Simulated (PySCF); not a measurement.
**Lr⁷²⁺: fine-structure interval**

Lr⁷²⁺ [Ar] 3d10 4s2 4p1 [4p1/2^1, M_J = 1/2] → Lr⁷²⁺ [Ar] 3d10 4s2 4p1 [4p3/2^1, M_J = 3/2], as a difference of total energies. Calculation: PySCF 2.14, in an uncontracted even-tempered set (15 s from 15 bohr⁻², ratio 2.8; 14 p from 20 bohr⁻², ratio 2.8; 8 d from 35 bohr⁻², ratio 2.8; 4 f from 78 bohr⁻², ratio 3); the two-component X2C-1e Hamiltonian. Correlated levels: [Ne] frozen; the 70 highest virtual spinors dropped. "Screened" scales the spin-orbit matrix elements by Boettger's factors to mimic the two-electron term; Breit and QED terms are absent.

| method | fine-structure interval (cm⁻¹) |
| --- | --- |
| GHF (screened spin-orbit) | 4735400 |
| GMP2 (screened spin-orbit) | 4730600 |
| GHF (bare spin-orbit) | 4855800 |
